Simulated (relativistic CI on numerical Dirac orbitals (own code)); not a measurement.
# Ac14+: computed level list

Calculated at this level of theory: Dirac-Coulomb-Breit CI, KLI orbitals optimised for each configuration, QED by a radiative potential, unscaled Slater integrals (own radial code, finite nucleus).

Configurations in the expansion (outside the closed core [Kr] 4d10): 4f14.5s2.5p6.5d7, 4f14.5s2.5p6.5d6.5f, 4f14.5s2.5p5.5d8, 4f14.5s2.5p6.5d6.6s, 4f14.5s2.5p4.5d9, 4f14.5s2.5p6.5d6.6p, 4f14.5s2.5p6.5d5.6s2, 4f14.5s2.5p6.5d6.5g, 4f14.5s.5p6.5d8, 4f14.5s2.5p6.5d5.5f.6s, 4f14.5s2.5p6.5d6.6d, 4f14.5s2.5p6.5d5.6p2, 4f14.5s2.5p6.5d6.7s, 4f14.5p6.5d9, 4f14.5s.5p5.5d9, 4f13.5s2.5p6.5d8. Levels of other configurations are missing.

The lowest level is 4f14.5s2.5p6.5d7 4F_9/2, with 68 % of that term; Hund's rules for 4f14.5s2.5p6.5d7 give 4F with J = 9/2, in agreement.

```
No.        Configuration  Term     J  E (cm⁻¹)    %  Lifetime (s)     jj configuration (%)
  1     4f14.5s2.5p6.5d7    4F   9/2         0   68                           5d5/2^3 (96)
  2     4f14.5s2.5p6.5d7    2P   3/2     17276   49                           5d5/2^3 (97)
  3     4f14.5s2.5p6.5d7    2D   5/2     25976   46      2.30e+00             5d5/2^3 (90)
  4     4f14.5s2.5p6.5d7    4F   7/2     49812   90      2.95e-04     5d3/2^3 5d5/2^4 (97)
  5     4f14.5s2.5p6.5d7    4F   3/2     63266   38      3.90e-04     5d3/2^3 5d5/2^4 (97)
  6     4f14.5s2.5p6.5d7    2G   9/2     64451   38      3.90e-04     5d3/2^3 5d5/2^4 (94)
  7     4f14.5s2.5p6.5d7    4P   5/2     65961   59      6.22e-04     5d3/2^3 5d5/2^4 (93)
  8     4f14.5s2.5p6.5d7    4P   1/2     69571   55      3.97e-04     5d3/2^3 5d5/2^4 (99)
  9     4f14.5s2.5p6.5d7    2H  11/2     78688  100      4.38e-03    5d3/2^3 5d5/2^4 (100)
 10     4f14.5s2.5p6.5d7    2G   7/2     84030   57      1.43e-03     5d3/2^3 5d5/2^4 (93)
 11     4f14.5s2.5p6.5d7    2F   5/2     92999   71      8.80e-04     5d3/2^3 5d5/2^4 (93)
 12     4f14.5s2.5p6.5d7    2D   3/2    113213   45      2.44e-04     5d3/2^2 5d5/2^5 (49)
 13     4f14.5s2.5p6.5d7    4F   5/2    113893   51      1.24e-04     5d3/2^2 5d5/2^5 (94)
 14     4f14.5s2.5p6.5d7    2D   3/2    121435   45      2.49e-04     5d3/2^3 5d5/2^4 (50)
 15     4f14.5s2.5p6.5d7    2P   1/2    126268   55      2.10e-04     5d3/2^2 5d5/2^5 (99)
 16     4f14.5s2.5p6.5d7    2H   9/2    130021   63      2.42e-04     5d3/2^2 5d5/2^5 (98)
 17     4f14.5s2.5p6.5d7    2F   7/2    135313   59      2.33e-04     5d3/2^2 5d5/2^5 (90)
 18     4f14.5s2.5p6.5d7    2D   5/2    170848   75      1.36e-04     5d3/2^2 5d5/2^5 (95)
 19     4f14.5s2.5p6.5d7    2D   3/2    186686   60      7.74e-05       5d3/2 5d5/2^6 (94)
 20  4f14.5s2.5p6.5d6.6s    6D   9/2    553312   54      1.84e-06          5d5/2^2 6s (84)
 21  4f14.5s2.5p6.5d6.6s    4D   7/2    568371   27      3.94e-07          5d5/2^2 6s (89)
 22  4f14.5s2.5p6.5d6.6s    4P   5/2    568831   42      9.29e-07          5d5/2^2 6s (86)
 23  4f14.5s2.5p6.5d6.6s    2P   3/2    577467   24      4.93e-07          5d5/2^2 6s (87)
 24  4f14.5s2.5p6.5d6.6s    6D   1/2    592528   38      9.10e-07          5d5/2^2 6s (62)
 25  4f14.5s2.5p6.5d6.6s    6D   7/2    597524   66      1.03e-06  5d3/2^3 5d5/2^3 6s (82)
 26  4f14.5s2.5p6.5d6.6s    6D   9/2    607369   31      7.93e-07  5d3/2^3 5d5/2^3 6s (82)
 27  4f14.5s2.5p6.5d6.6s    6D   3/2    610326   43      5.30e-07  5d3/2^3 5d5/2^3 6s (82)
 28  4f14.5s2.5p6.5d6.6s    4D   5/2    612706   45      3.22e-07  5d3/2^3 5d5/2^3 6s (89)
 29  4f14.5s2.5p6.5d6.6s    4D   7/2    617088   44      3.36e-07  5d3/2^3 5d5/2^3 6s (97)
 30  4f14.5s2.5p6.5d6.6s    4D   1/2    617964   51      3.27e-07  5d3/2^3 5d5/2^3 6s (83)
 31  4f14.5s2.5p6.5d6.6s    4G  11/2    619939   52      8.07e-07  5d3/2^3 5d5/2^3 6s (99)
 32  4f14.5s2.5p6.5d6.6s    4H  13/2    621843   75      6.68e-07  5d3/2^3 5d5/2^3 6s (97)
 33  4f14.5s2.5p6.5d6.6s    2G   9/2    630542   41      3.66e-07  5d3/2^3 5d5/2^3 6s (95)
 34  4f14.5s2.5p6.5d6.6s    2H  11/2    632223   51      3.69e-07  5d3/2^3 5d5/2^3 6s (99)
 35  4f14.5s2.5p6.5d6.6s    4F   5/2    633421   38      5.67e-07  5d3/2^3 5d5/2^3 6s (82)
 36  4f14.5s2.5p6.5d6.6s    4F   3/2    635117   55      4.72e-07  5d3/2^3 5d5/2^3 6s (93)
 37  4f14.5s2.5p6.5d6.6s    4D   7/2    635572   27      5.00e-07  5d3/2^3 5d5/2^3 6s (94)
 38  4f14.5s2.5p6.5d6.6s    4G   5/2    638622   24      4.37e-07  5d3/2^3 5d5/2^3 6s (91)
 39  4f14.5s2.5p6.5d6.6s    4D   3/2    649490   50      6.81e-07  5d3/2^3 5d5/2^3 6s (77)
 40  4f14.5s2.5p6.5d6.6s    4D   5/2    650525   30      4.86e-07  5d3/2^3 5d5/2^3 6s (55)
 41  4f14.5s2.5p6.5d6.6s    4P   1/2    652700   63      5.51e-07  5d3/2^3 5d5/2^3 6s (83)
 42  4f14.5s2.5p6.5d6.6s    2G   9/2    655018   37      4.84e-07  5d3/2^3 5d5/2^3 6s (82)
 43  4f14.5s2.5p6.5d6.6s    2G   7/2    657373   41      5.08e-07  5d3/2^3 5d5/2^3 6s (83)
 44  4f14.5s2.5p6.5d6.6s    4D   1/2    657846   37      3.95e-07  5d3/2^3 5d5/2^3 6s (56)
 45  4f14.5s2.5p6.5d6.6s    4P   5/2    661152   33      5.09e-07  5d3/2^2 5d5/2^4 6s (59)
```

Energies count from the lowest computed level; lifetimes are radiative, by E1, M1, E2, M2 decay to levels of this space only; some are left blank where a channel outside the calculation adds to the decay or the decay crosses a small, uncertain gap. Filled j subshells are mostly left out of the jj labels.

The mean weight of the leading LS term, summed over parents, in these 45 levels is 50 %, and that of the leading jj configuration (from the same eigenvectors) 86 %, so jj coupling describes them better and the LS labels are nominal.

At this charge energies of transitions that change n are usually good to better than 1 %, and those within a shell (Δn = 0) to a few per cent. Terms inside the open d or f shell come out 10 to 20 % too wide with unscaled integrals. Levels and lines within the n = 5 or 6 shells can be off by up to 10 % or somewhat more, and those that change n by about 2 %, since core polarisation is missing.

LS names give the leading component of a level, which can be under half, so a name can repeat, a term be missing and a line seem to break the LS rules.

Cost: the run behind this needed 1.8 s on one thread (processor not recorded).
